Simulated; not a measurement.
Consider the formal exchange of groups at a C–C bond: `CC(F)CCl` + `O[SiH2][SiH3]` → `O[SiH]([SiH3])CCl` + `CCF`.

Calculated with an electronic-structure code (gas phase, PBE0-D4/def2-TZVP geometries, no zero-point term in ΔE). CBS: MP2 limit from def2 TZ/QZ plus the TZ coupled-cluster correction, frozen cores. DFT in def2-TZVPP. B3LYP here is the variant with VWN-RPA as its local correlation; programs differ in this. Each species was taken in one conformer, which may not be the lowest.

Task: Is it downhill or uphill in electronic energy at CCSD(T)/CBS, and by how much? (An estimate is asked.)

Result: The calculation gave: Downhill: ΔE = -0.25 eV.

Task: What do these levels give: PBE-D4, B3LYP-D4, ωB97X-V, ωB97M-V, PBE, r2SCAN, PBE0, MP2/def2-TZVPP, CCSD/def2-TZVPP, CCSD(T)/def2-TZVPP, HF/def2-QZVPP, SCS-MP2/def2-QZVPP? (Estimate.)

Result: Computed: PBE-D4 -0.27, B3LYP-D4 -0.28, ωB97X-V -0.23, ωB97M-V -0.25, PBE -0.26, r2SCAN -0.25, PBE0 -0.25, MP2/def2-TZVPP -0.24, CCSD/def2-TZVPP -0.23, CCSD(T)/def2-TZVPP -0.23, HF/def2-QZVPP -0.21, SCS-MP2/def2-QZVPP -0.24 eV.

Largest T1 diagnostic among the species: 0.012.

Wall-clock times of runs on species here: CCSD(T)/def2-TZVPP single point (4 runs), 2.4 s to 4.3 min each. They ran on 2 to 4 threads of various AMD EPYC and Arm Neoverse processors (where recorded), plus one NVIDIA H100 GPU for one of the runs. Some shared hosts and GPUs; development build.
